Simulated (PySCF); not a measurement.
H7FN2Si2, singlet, at a GFN2-xTB geometry; B3LYP/6-31G, IEF-PCM(tetrahydrofuran) run with PySCF.

The PySCF input:
```python
from pyscf import gto, scf, dft, solvent

mol = gto.Mole()
mol.atom = '''
    Si    1.36044165   -0.06392843   -0.94442904
    F     2.33267833   -1.30961787   -0.62546146
    N     0.01566365   -0.29934937    0.09677874
    Si   -1.44647848    0.63409352    0.26577467
    N    -2.16602783    0.49554001    1.82129096
    H     2.11048141    1.12958306   -0.58750320
    H     1.03953555   -0.18381615   -2.35994462
    H     0.00789051   -1.19369514    0.56352394
    H    -2.46624819    0.16529853   -0.67381265
    H    -1.05032982    2.02582251    0.08150237
    H    -2.72737742   -0.30817400    2.04765994
    H    -1.65099223    0.79589654    2.63240071
'''
mol.basis = '6-31g'
mol.verbose = 4
mol.build()

mf = dft.RKS(mol)
mf.xc = 'b3lyp'
mf = mf.PCM()
mf.with_solvent.method = 'IEF-PCM'
mf.with_solvent.eps = 7.4257
mf.with_solvent.vdw_scale = 1.1
mf.kernel()
```

It wrote (shortened):

```
PySCF version 2.14.0

[INPUT] verbose = 4
[INPUT] num. atoms = 12
[INPUT] num. electrons = 58
[INPUT] charge = 0
[INPUT] spin (= nelec alpha-beta = 2S) = 0
[INPUT] symmetry False subgroup None
[INPUT] Mole.unit = angstrom
[INPUT] Symbol           X                Y                Z      unit          X                Y                Z       unit  Magmom
[INPUT]  1 Si     1.360441650000  -0.063928430000  -0.944429040000 AA    2.570862126951  -0.120807224273  -1.784712229686 Bohr   0.0
[INPUT]  2 F      2.332678330000  -1.309617870000  -0.625461460000 AA    4.408123180408  -2.474819102136  -1.181950860871 Bohr   0.0
[INPUT]  3 N      0.015663650000  -0.299349370000   0.096778740000 AA    0.029600008611  -0.565688324861   0.182885313280 Bohr   0.0
[INPUT]  4 Si    -1.446478480000   0.634093520000   0.265774670000 AA   -2.733448172277   1.198263090161   0.502241337147 Bohr   0.0
[INPUT]  5 N     -2.166027830000   0.495540010000   1.821290960000 AA   -4.093199376886   0.936434902664   3.441741107546 Bohr   0.0
[INPUT]  6 H      2.110481410000   1.129583060000  -0.587503200000 AA    3.988231855886   2.134602618348  -1.110220145306 Bohr   0.0
[INPUT]  7 H      1.039535550000  -0.183816150000  -2.359944620000 AA    1.964437486249  -0.347362180772  -4.459649000941 Bohr   0.0
[INPUT]  8 H      0.007890510000  -1.193695140000   0.563523940000 AA    0.014910902883  -2.255756890824   1.064905911236 Bohr   0.0
[INPUT]  9 H     -2.466248190000   0.165298530000  -0.673812650000 AA   -4.660533634304   0.312368950493  -1.273321367767 Bohr   0.0
[INPUT] 10 H     -1.050329820000   2.025822510000   0.081502370000 AA   -1.984835700264   3.828249720879   0.154017157803 Bohr   0.0
[INPUT] 11 H     -2.727377420000  -0.308174000000   2.047659940000 AA   -5.153996362123  -0.582364458712   3.869516482843 Bohr   0.0
[INPUT] 12 H     -1.650992230000   0.795896540000   2.632400710000 AA   -3.119923148485   1.504026484089   4.974516392011 Bohr   0.0

nuclear repulsion = 300.389392895756
number of shells = 43
number of NR pGTOs = 186
number of NR cGTOs = 67
basis = 6-31g
ecp = {}

******** <class 'pyscf.solvent._attach_solvent.PCMRKS'> ********
method = PCMRKS
initial guess = minao
damping factor = 0
level_shift factor = 0
DIIS = <class 'pyscf.scf.diis.CDIIS'>
diis_start_cycle = 1
diis_space = 8
diis_damp = 0
SCF conv_tol = 1e-09
SCF conv_tol_grad = None
SCF max_cycles = 50
direct_scf = True
direct_scf_tol = 1e-13
XC library pyscf.dft.libxc version 7.1.2
    S. Lehtola, C. Steigemann, M. J. T. Oliveira, and M. A. L. Marques,  SoftwareX 7, 1–5 (2018)
XC functionals = b3lyp
    P. J. Stephens, F. J. Devlin, C. F. Chabalowski, and M. J. Frisch,  J. Phys. Chem. 98, 11623 (1994)
radial grids:
    Treutler-Ahlrichs [JCP 102, 346 (1995); DOI:10.1063/1.469408] (M4) radial grids

becke partition: Becke, JCP 88, 2547 (1988); DOI:10.1063/1.454033
pruning grids: <function nwchem_prune>
grids dens level: 3
symmetrized grids: False
atomic radii adjust function: <function treutler_atomic_radii_adjust>
small_rho_cutoff = 0
******** <class 'pyscf.solvent.pcm.PCM'> (In testing) ********

WARN: PCM is an experimental feature. It is still in testing.
Features and APIs may be changed in the future.

lebedev_order = 29 (302 grids per sphere)
eps = 7.4257
frozen = False
Set gradient conv threshold to 3.16228e-05
Initial guess from minao.
tot grids = 149088
PCM E_diel = -0.000886720091323646
Solvent Energy = -0.000886720091323646
init E= -792.890452785588
  HOMO = -0.289238152285262  LUMO = -0.0111174267975944  gap/eV = 7.56805
PCM E_diel = -0.0189924538224021
Solvent Energy = -0.0189924538224021
cycle= 1 E= -792.384588672795  delta_E= 0.506  |g|= 0.844  |ddm|= 3.13
  HOMO = -0.153765895891461  LUMO = 0.0283871921272481  gap/eV = 4.95664
PCM E_diel = -0.010496308985676
Solvent Energy = -0.010496308985676
cycle= 2 E= -792.216601671896  delta_E= 0.168  |g|= 1.27  |ddm|=  1.8
  HOMO = -0.246939853102703  LUMO = 0.0135795301504522  gap/eV = 7.08909
PCM E_diel = -0.013982008181831
Solvent Energy = -0.013982008181831
cycle= 3 E= -792.523384780521  delta_E= -0.307  |g|= 0.0369  |ddm|= 1.12
  HOMO = -0.245744208451767  LUMO = 0.0179512841184279  gap/eV = 7.17552
PCM E_diel = -0.0138304889898483
Solvent Energy = -0.0138304889898483
cycle= 4 E= -792.52361524373  delta_E= -0.00023  |g|= 0.023  |ddm|= 0.0614
  HOMO = -0.244145763457147  LUMO = 0.017607983181134  gap/eV = 7.12268
PCM E_diel = -0.0138679169868369
Solvent Energy = -0.0138679169868369
cycle= 5 E= -792.523710492362  delta_E= -9.52e-05  |g|= 0.00534  |ddm|= 0.0216
  HOMO = -0.244791748056116  LUMO = 0.0172689053502983  gap/eV = 7.13103
PCM E_diel = -0.013865463039745
Solvent Energy = -0.013865463039745
cycle= 6 E= -792.523717400077  delta_E= -6.91e-06  |g|= 0.000465  |ddm|= 0.0063
  HOMO = -0.244763514877353  LUMO = 0.0173294354416049  gap/eV = 7.13191
PCM E_diel = -0.0138663755432256
Solvent Energy = -0.0138663755432256
cycle= 7 E= -792.523717456912  delta_E= -5.68e-08  |g|= 0.000189  |ddm|= 0.000852
  HOMO = -0.244777900527673  LUMO = 0.0173239460593695  gap/eV = 7.13215
PCM E_diel = -0.0138657839309055
Solvent Energy = -0.0138657839309055
cycle= 8 E= -792.523717463772  delta_E= -6.86e-09  |g|= 7.4e-05  |ddm|= 0.000232
  HOMO = -0.244777794299327  LUMO = 0.0173212847547768  gap/eV = 7.13208
PCM E_diel = -0.0138661205605029
Solvent Energy = -0.0138661205605029
cycle= 9 E= -792.523717465004  delta_E= -1.23e-09  |g|= 3.89e-06  |ddm|= 7.69e-05
  HOMO = -0.244777528047108  LUMO = 0.017321154570803  gap/eV = 7.13207
PCM E_diel = -0.0138661193089029
Solvent Energy = -0.0138661193089029
cycle= 10 E= -792.523717465009  delta_E= -4.77e-12  |g|= 1.02e-06  |ddm|= 7.9e-06
  HOMO = -0.244777503840397  LUMO = 0.0173212761469579  gap/eV = 7.13207
PCM E_diel = -0.0138661122247559
Solvent Energy = -0.0138661122247559
Extra cycle  E= -792.52371746501  delta_E= -1.82e-12  |g|= 9.25e-07  |ddm|= 2.74e-06
converged SCF energy = -792.52371746501
```
